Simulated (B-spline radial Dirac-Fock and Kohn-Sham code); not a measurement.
## Elastic and transport cross sections of darmstadtium for electrons

Calculated with an atomic code on a B-spline grid, using relativistic (Dirac) partial waves in the static field of the Dirac-Fock atom with Furness-McCarthy exchange, without polarisation or absorption potentials. σ_tr1 and σ_tr2 weight the cross section with 1 − P₁ and 1 − P₂ of cos θ; "backward" is the share scattered beyond 90°.

```
energy (eV)  σ (a₀²)  σ_tr1 (a₀²)  σ_tr2 (a₀²)  σ/σ_tr1  backward (%)
       1870     8.55         1.74         1.74     4.93           8.3
       2000     8.30         1.63         1.63     5.10           8.0
       3000     6.94         1.07         1.13     6.50           6.4
       3080     6.86         1.04         1.10     6.62           6.3
       3200        ?            ?            ?        ?             ?
       3890     6.18        0.794        0.889     7.78           5.4
       5000     5.50        0.587        0.703     9.38           4.3
       6340     4.92        0.435        0.557     11.3           3.3
       7210     4.62        0.369        0.489     12.5           2.8
       7270     4.60        0.365        0.485     12.6           2.8
       7790     4.45        0.334        0.451     13.3           2.6
```

Task: Fill in the row for 3.2 keV.

Result: σ = 6.75 a₀², σ_tr1 = 0.994 a₀², σ_tr2 = 1.06 a₀², σ/σ_tr1 = 6.79, backward 6.2 %. The ratio σ/σ_tr1 is roughly the number of elastic collisions that randomise the direction.
